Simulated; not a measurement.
Reactions of `[F][GaH][B](S)Cl`.

Calculated with an electronic-structure code (gas phase, PBE0-D4/def2-TZVP geometries, no zero-point term in ΔE). CCSD(T)/CBS adds triple-zeta CCSD(T) − MP2 to the extrapolated MP2 energy (def2 sets, frozen cores). This one scheme is used for every species. DFT in def2-TZVPP. B3LYP here is the variant with VWN-RPA as its local correlation; programs differ in this. For Ga, Ge, Se outer-core shells are correlated without core-valence functions, which leaves a few kJ/mol of doubt a bond. Scalar relativity is left out up to krypton. Each species was taken in one conformer, which may not be the lowest.

```tsv
reaction	PBE-D4 (eV)	B3LYP-D4 (eV)	r2SCAN-D4 (eV)	ωB97M-V (eV)	CCSD(T)/CBS(def2) (eV)
`[F][GaH][B](S)Cl` + `C#CC` → `CC#CB(S)Cl` + `[F][GaH2]`	-0.51	-0.56	-0.59	-0.53	-0.47
`[F][GaH][B](S)Cl` + `C=CCl` → `C=CB(S)Cl` + `[F][GaH][Cl]`	-1.84	-2.00	-2.04	-2.05	-2.03
`[F][GaH][B](S)Cl` + H–F → `FB(S)Cl` + `[F][GaH2]`	-1.18	-1.33	-1.36	-1.38	-1.20
`[F][GaH][B](S)Cl` + H₂O → `OB(S)Cl` + `[F][GaH2]`	-1.13	-1.26	-1.28	-1.32	-1.16
`[F][GaH][B](S)Cl` + `NC=O` → `NB(S)Cl` + `O=[CH][GaH][F]`	-0.20	-0.35	-0.26	-0.41	-0.40
`[F][GaH][B](S)Cl` + `COCF` → `COB(S)Cl` + `F[CH2][GaH][F]`	-1.21	-1.34	-1.31	-1.36	-1.34
`[F][GaH][B](S)Cl` + `C=COC(C)C` → `CC(C)[O][GaH][F]` + `C=CB(S)Cl`	-1.18	-1.34	-1.33	-1.34	-1.41
`[F][GaH][B](S)Cl` + `C#CS` → `C#C[S][GaH][F]` + `SBCl`	-0.85	-0.92	-0.96	-0.92	-0.92
`[F][GaH][B](S)Cl` + `CC#C[O][GeH3]` → `[F][GaH][O][GeH3]` + `CC#CB(S)Cl`	-1.98	-2.15	-2.21	-2.16	-2.26
`[F][GaH][B](S)Cl` + H₂Se → `[F][GaH][B](S)[SeH]` + HCl	0.07	0.11	0.09	0.14	0.05
```

Largest T1 diagnostic: 0.016, for `NC=O`.

Wall-clock times of runs on species here (2 to 16 atoms): PBE-D4/def2-TZVPP single point (27 runs), 0.2 to 3.2 s each on 2 to 4 threads, plus one NVIDIA H100 GPU for 2 of the runs; PBE0-D4/def2-TZVP vibrational analysis (22 runs), 0.8 s to 2.5 min each on 2 to 4 threads, plus one NVIDIA H100 GPU for one of the runs. They ran on various AMD EPYC, Arm Neoverse and Intel Xeon processors (where recorded). Some hosts and some GPUs were shared, so the times are rough. The program was a development build.
